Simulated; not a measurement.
Spin states of WF4, started tetrahedral. Each multiplicity (1, 3) was relaxed separately from this start (or a copy with other small noise):

```xyz
5

W      0.0030     0.0053     0.0305
F     -0.0263    -0.0144     2.1555
F      2.1007     0.0215    -0.6846
F     -1.0162     1.7649    -0.7553
F     -1.0612    -1.7774    -0.7461
```

Charge 0. Energies are electronic, without zero-point terms. Only these multiplicities were tried. The multiplicity alone is fixed; the spatial state is the one that the search reached.

Results with PBE0/def2-TZVP with def2 ECPs (unrestricted):

```tsv
state	ΔE (kcal/mol)	<S²>	point group	bonding	Hessian
broken-symmetry M_S = 0 state	7.2	1.00	C2v	same bonds, four-coordinate with largest angles of 119° and 118°	minimum
triplet	0.0	2.00	C2v	same bonds, four-coordinate with largest angles of 117° and 117°	minimum
```

- broken-symmetry M_S = 0 state: distances W1–F2 1.855 Å, W1–F3 1.855 Å, W1–F4 1.869 Å, W1–F5 1.869 Å; angles at W1 86, 99, 118, 118, 118, 119°.
- triplet: distances W1–F2 1.852 Å, W1–F3 1.852 Å, W1–F4 1.874 Å, W1–F5 1.874 Å; angles at W1 83, 106, 117, 117, 117, 117°.

Spin–orbit coupling is left out, which matters for heavy atoms.
broken-symmetry M_S = 0 state: With <S²> = 1.00, this M_S = 0 solution mixes singlet and triplet and is not a pure singlet.
